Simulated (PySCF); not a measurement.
AsF₃, charge -1, doublet, geometry from GFN2-xTB (a state made from the parent by changing its charge; the spin is typed, not shown lowest); WB97X/6-31G* (PySCF).

Starting point, a job that works:

PySCF was given this input:
```python
from pyscf import gto, scf, dft

mol = gto.Mole()
mol.atom = '''
    F    -1.81709754   -0.89059814    0.07325721
    As    0.13359581   -0.30753965    0.03210749
    F     1.89596431    0.70904560   -0.05430292
    F    -0.56871808    1.30919791   -0.13668175
'''
mol.basis = '6-31g*'
mol.charge = -1
mol.spin = 1
mol.verbose = 5
mol.build()

mf = dft.UKS(mol)
mf.xc = 'wb97x'
mf.kernel()
mf.analyze()
```

It converges to -2535.12862 Eh.

Edit:
```diff
-    F    -0.56871808    1.30919791   -0.13668175
+Ff    -0.56871808    1.30919791   -0.13668175
 '''
```

Problem. What happens when this is run?

Solution. The element symbol of atom 4 was typed as Ff. The program stops before any SCF cycle: `RuntimeError: Unsupported atom symbol FF`.

Edit:
```diff
 mol.spin = 1
+mol.unit = 'Bohr'
 mol.build()
```

Problem. What happens when this is run?

Solution. unit='Bohr' was typed over coordinates in ångström. The run ends without an error, but with the wrong result: -2529.98981 Eh against -2535.12862 Eh for the correct input (5.14 Eh). Signs: nuclear repulsion 543.27 Eh in place of 287.49 Eh; <S^2> 0.76 in place of 0.75.

Edit:
```diff
 mf.xc = 'wb97x'
-mf.kernel()
-mf.analyze()
+mf.kernel
+print('E =', mf.e_tot)
```

Problem. What happens when this is run?

Solution. mf.kernel was named but not called. No SCF is run; the script ends without an error and prints an energy of 0.

Edit:
```diff
-    F    -0.56871808    1.30919791   -0.13668175
+F    -0.56871808    1.30919791
 '''
```

Problem. What happens when this is run?

Solution. The z coordinate of atom 4 was lost. The program stops before any SCF cycle: `ValueError: Coordinates error in F    -0.56871808    1.30919791`.
